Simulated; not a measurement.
Values are calculated unless marked as measured or tabulated.
Charge is removed step by step from the 7s1/2 level of Mc, starting from [Rn] 5f14 6d10 7s2 7p3. Code: a radial shooting solver on a logarithmic mesh with Libxc functionals. Model: Dirac Kohn-Sham, BLYP, spin-unpolarised, spherical densities, finite nucleus; open shells fill j = l - 1/2 first; Fermi nuclear charge, rms radius 6.1 fm (estimated from 0.836 A^(1/3) + 0.57 fm).

| removed (e) | E - E(0) (eV) | eigenvalue (eV) | E minus straight line (eV) |
|---|---|---|---|
| 0 | 0.000 | -16.530 | 0.000 |
| 0.25 | 4.395 | -18.648 | -0.833 |
| 0.5 | 9.332 | -20.862 | -1.124 |
| 0.75 | 14.832 | -23.151 | -0.852 |
| 1 | 20.913 | -25.503 | 0.000 |

Removing the whole electron costs 20.913 eV by Delta-SCF, against 16.530 eV from minus the eigenvalue at the starting occupation. Slater's transition state (half an electron removed) gives 20.862 eV. Integrating minus the eigenvalue over the occupation (Janak's theorem) gives 20.913 eV. The mean slope of the eigenvalue, de/dn, is 8.97 eV per electron.

Time and hardware: 5 timed runs behind this took 0.11 to 0.12 s of wall time each (median 0.11 s), on one thread (processor not recorded).
